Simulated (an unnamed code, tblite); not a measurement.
Cost and result up the ladder for trans-Cr(H2O)2(hfac)2 (C₁₀H₆CrF₁₂O₆) (35 atoms). The state is a quintet with charge 0. Geometry: PBE-D4/def2-SVP.

Cartesian coordinates in Å:
```
Cr -0.140 0.042 0.055
O -0.283 -1.839 -1.486
H -0.833 -2.562 -1.129
H 0.634 -2.130 -1.301
O 1.086 1.800 1.194
H 0.592 2.643 1.188
H 1.739 1.909 0.472
O 1.440 -1.054 0.609
C 1.599 -1.604 1.751
C 2.960 -2.303 1.903
F 3.963 -1.420 1.739
F 3.086 -3.259 0.953
F 3.110 -2.892 3.108
C 0.678 -1.649 2.808
C -0.607 -1.072 2.707
C -1.543 -1.238 3.923
F -2.746 -0.700 3.698
F -1.002 -0.643 5.012
F -1.707 -2.550 4.217
O -1.087 -0.427 1.723
H 0.955 -2.173 3.731
O -1.785 0.823 -0.693
C -1.905 1.393 -1.826
C -3.347 1.832 -2.142
F -3.765 2.735 -1.231
F -4.178 0.772 -2.094
F -3.456 2.393 -3.366
C -0.886 1.658 -2.763
C 0.459 1.349 -2.502
C 1.534 1.718 -3.539
F 2.230 0.624 -3.904
F 2.403 2.603 -2.997
F 1.013 2.276 -4.652
O 0.939 0.805 -1.452
H -1.148 2.142 -3.710
```

The unnamed code on 2 threads of AMD EPYC 7R13 on a shared host and a share (18 GiB) of an NVIDIA H100 80GB HBM3; xTB runs through tblite on one thread. Times are rough, summed over both states, and most runs start from the orbitals of an earlier one. PBE0-D4/def2-TZVP serves as the yardstick here, not as an exact answer. The other state is a quartet.

The xTB rows come from tblite. Single mean-field runs in def2-TZVP are fitted with def2-universal-jkfit. The order of the spin states hangs on the level: the triplet lies 1.09 eV below the quintet at LDA (SPW92)/def2-TZVP, but 1.19 eV above it at HF/def2-TZVP. The triplet is doubtful at HF/def2-TZVP (⟨S²⟩ 3.17, where a pure state has 2.00).

Raw xTB energies of ions are shifted by several eV, and xTB has no spin-polarisation term.

```csv
level,functions,wall time
GFN2-xTB,127,-
GFN1-xTB,133,-
LDA (SPW92)/def2-TZVP,949,35 s
PBE-D4/def2-TZVP,949,41 s
HF/def2-TZVP,949,41 s
r2SCAN-D4/def2-TZVP (with forces),949,48 s
PBE0-D4/def2-TZVP,949,59 s
B97M-V/def2-TZVP (with forces),949,68 s
```

(1) Estimate what each level gives for the vertical IE (eV).

Answers

(1) 
```tsv
level	vertical IE (eV)	difference from PBE0-D4/def2-TZVP (eV)
GFN2-xTB	12.17	4.73
GFN1-xTB	13.31	5.87
LDA (SPW92)/def2-TZVP	7.20	-0.24
PBE-D4/def2-TZVP	6.94	-0.50
HF/def2-TZVP	7.31	-0.13
r2SCAN-D4/def2-TZVP (with forces)	7.08	-0.36
PBE0-D4/def2-TZVP	7.44	0.00
B97M-V/def2-TZVP (with forces)	7.10	-0.34
```
